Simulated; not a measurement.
Consider the ligand exchange at the Si–C bond: `NC(=O)[SiH3]` + `B[SiH](O)[SiH3]` → `B[SiH]([SiH3])O[SiH3]` + `NC=O`.

Computed with an electronic-structure code on PBE0-D4/def2-TZVP structures; ΔE is electronic, products minus reactants. CBS: MP2 limit from def2 TZ/QZ plus the TZ coupled-cluster correction, frozen cores. This one scheme is used for every species. Functionals use def2-TZVPP. B3LYP here is the variant with VWN-RPA as its local correlation; programs differ in this. One conformer a species, not always the lowest.

| level | ΔE (kJ/mol) |
| --- | --- |
| B3LYP-D4 | -123.6 |
| B3LYP | -120.4 |
| HF/def2-TZVPP | -147.8 |
| MP2/def2-TZVPP | -126.9 |

Task: What does CCSD(T)/CBS give? (An estimate is asked.)

Result: the program gave: -122.0 kJ/mol. The listed levels differ from it by -1.6, 1.6, -25.8, -4.9 kJ/mol.

Largest T1 diagnostic among the species: 0.016.

From PBE to PBE0 (25 % exact exchange), in def2-TZVPP and without D4, ΔE moves by −10.6 kJ/mol. In def2-TZVPP, CCSD(T) changes the Hartree–Fock value by +24.4 kJ/mol (the triples alone add +4.4 kJ/mol) and MP2 changes it by +20.9 kJ/mol.

CCSD(T)/CBS has its own doubt, a few kJ/mol and more with outer-core shells, so smaller differences from it don't rank the levels.

Wall times of runs on species here (6 to 14 atoms): PBE0-D4/def2-TZVPP single point (4 runs), 0.3 to 5.5 s each; CCSD(T)/def2-TZVPP single point (4 runs), 1.8 s to 11 min each. They ran on 2 to 4 threads of various AMD EPYC, Arm Neoverse and Intel Xeon processors. The hosts were shared, so the times are rough. The program was a development build.
